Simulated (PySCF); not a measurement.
## A survey of 19F NMR shifts

Theoretical values (PySCF): σ from GIAO-PBE0/pcSseg-1, GFN2-xTB geometry. Non-relativistic, one conformer, isolated molecule, one averaged value for each set of equivalent atoms.

Shieldings were converted by a linear fit to measured shifts: 19F: δ = 146.13 − 0.903σ +14.6 on sp3 carbon (rms 6.0 ppm, 223 shifts, 7.0 ppm with the 5 outliers that the fit left out vs CFCl3, solution or neat liquid). A few per cent of atoms miss by over 2 rms, more outside the fitted compound classes.

(1) Give the 19F shifts of `F[C@]12CC[C@H](CC1)C2`.

(2) Match the shifts 12.8, -49.5, -70.4, -174.4, -213.4, -231.6 ppm to `CC1CC(=CCF)C1`, `C=C=C[C@@H](CC)CF`, `C/C=C\CC(F)(F)Cl`, `Cc1oc(C(=O)F)cc1C=O`, `N#C[SiH2]CNCC(F)(F)F`, `C[C@@H]1C[C@]12C[C@@]2(C)F`.

Results:

(1) 
| compound | environment | δ (ppm) |
| --- | --- | --- |
| F[C@]12CC[C@H](CC1)C2 | fluorine on an sp3 carbon | -184.6 |

(2) 12.8: Cc1oc(C(=O)F)cc1C=O (fluorine bonded to C); -49.5: C/C=C\CC(F)(F)Cl (fluorine of a CF2 group); -70.4: N#C[SiH2]CNCC(F)(F)F (fluorine of a CF3 group); -174.4: C[C@@H]1C[C@]12C[C@@]2(C)F (fluorine on an sp3 carbon); -213.4: CC1CC(=CCF)C1 (fluorine on an sp3 carbon); -231.6: C=C=C[C@@H](CC)CF (fluorine on an sp3 carbon).

Run times: 7 timed runs behind this (PBE0/pcSseg-1 NMR shielding; inputs of 15 to 19 atoms) took 22 to 54 s of wall time each (median 42 s), on one thread of various Arm Neoverse and Intel Xeon processors (where recorded). Some hosts were shared, so the times are rough.
